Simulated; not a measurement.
Q: The mean radii <r> (bohr) of the occupied orbitals of an atom or ion are listed with their occupations. All-electron calculation, Dirac Kohn-Sham, LDA (Slater exchange, VWN5 correlation), spin-unpolarised, spherical densities, finite nucleus; Fermi nuclear charge, rms radius of each element as measured or else 0.836 A^(1/3) + 0.57 fm. Program: a radial shooting solver on a logarithmic mesh with Libxc functionals.

| orbital | occ. | <r> |
|---|---|---|
| 1s1/2 | 2 | 0.01282 |
| 2s1/2 | 2 | 0.05293 |
| 2p1/2 | 2 | 0.04256 |
| 2p3/2 | 4 | 0.05334 |
| 3s1/2 | 2 | 0.1381 |
| 3p1/2 | 2 | 0.1293 |
| 3p3/2 | 4 | 0.1486 |
| 3d3/2 | 4 | 0.1278 |
| 3d5/2 | 6 | 0.1334 |
| 4s1/2 | 2 | 0.2989 |
| 4p1/2 | 2 | 0.2962 |
| 4p3/2 | 4 | 0.3340 |
| 4d3/2 | 4 | 0.3288 |
| 4d5/2 | 6 | 0.3399 |
| 4f5/2 | 6 | 0.3250 |
| 4f7/2 | 8 | 0.3303 |
| 5s1/2 | 2 | 0.6135 |
| 5p1/2 | 2 | 0.6342 |
| 5p3/2 | 4 | 0.7139 |
| 5d3/2 | 4 | 0.7871 |
| 5d5/2 | 6 | 0.8144 |
| 6s1/2 | 2 | 1.325 |
| 6p1/2 | 2 | 1.454 |
| 6p3/2 | 4 | 1.663 |
| 5f5/2 | 2.57143 | 1.137 |
| 5f7/2 | 3.42857 | 1.162 |

Name the element and its charge. Open shells, if any, are shared by 2j + 1.

A: Z = 96, curium, charge +4: Cm4+ in [Rn] 5f6. The 1s radius gives Z: for a bare nucleus <r> = (2 gamma + 1)/(2Z) with gamma = sqrt(1 - (Z/c)^2), 0.01264 bohr for Z = 96, and screening makes it slightly larger (0.01282 here). The occupations add up to 92, and the charge is Z minus that.

The calculation behind this took 0.27 s of wall time on one thread (processor not recorded).
